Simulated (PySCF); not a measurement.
Input of a run (PBE0-D3(BJ)/def2-SVP geometry optimisation, gas phase (PySCF 2.14.0)), started from GFN2-xTB:
```
{"job": {"xc": "PBE0", "basis": "def2-SVP", "d3": "d3bj", "grid": 1, "maxiter": 40, "shake": 0.03, "kind": "geom"}, "charge": 0, "multiplicity": 1}
Cu    -0.146930     0.949280    -1.889110
S     -0.206460     0.891340     0.317940
C      1.337800     0.070830     0.638650
C     -1.215570    -0.482580     0.641260
H      1.498360    -0.823830     0.007780
H      1.416770    -0.176390     1.709920
H      2.215760     0.784460     0.444140
H     -1.004380    -1.325160     0.016800
H     -1.255300    -0.729140     1.764090
H     -2.329060    -0.162360     0.445730
Br    -0.212930     0.918050    -4.066300
```

Output (energies in Eh, forces in Eh/bohr):
```
step   0  E = -4691.26129700  max force = 0.079386
step   1  E = -4691.27316669  max force = 0.009328
step   2  E = -4691.27403356  max force = 0.003199
step   3  E = -4691.27413127  max force = 0.001077
step   4  E = -4691.27415162  max force = 0.000569
step   5  E = -4691.27416013  max force = 0.001042
step   6  E = -4691.27415566  max force = 0.000920
step   7  E = -4691.27415855  max force = 0.000688
step   8  E = -4691.27416282  max force = 0.000492
step   9  E = -4691.27416640  max force = 0.000379
optimisation converged
```

Summarise the run.

The energy falls by 8.1 kcal/mol over 10 energy and gradient evaluations, the largest force component goes from 0.0794 to 3.8e-04 Eh/bohr, and the atoms move by 0.077 Å rms after alignment. The bond that changes most is C4–H10 (ends: carbon bonded to S and 3 H; hydrogen on carbon), which shortens by 0.077 Å. Bonds longer at the end by more than 0.005 Å: 4 of 10; shorter: 5. Among the angles that change most is H9–C4–H10, from 100.8° to 109.2°. The energy rose by more than 1e-6 Eh at step 6. The first step brought 92 % of the lowering.

What are the final bond lengths?

Cu1–S2 2.202 Å, Cu1–Br11 2.222 Å, S2–C3 1.808 Å, S2–C4 1.809 Å, C3–H5 1.098 Å, C3–H6 1.099 Å, C3–H7 1.098 Å, C4–H8 1.098 Å, C4–H9 1.099 Å, C4–H10 1.098 Å. Numbering counts from 1 in the input's order; the species is `C[S](C)->[Cu][Br]` (Cu(SMe2)Br).

The run used 139 basis functions and 63 SCF cycles in all.

No frequency check.

The PBE0-D3(BJ)/def2-SVP geometry optimisation behind this (11 atoms in its input) took 2.3 min of wall time on one thread of Intel Xeon at 2.7 GHz, with a peak memory of 0.53 GiB. The host was shared, so the time is rough.
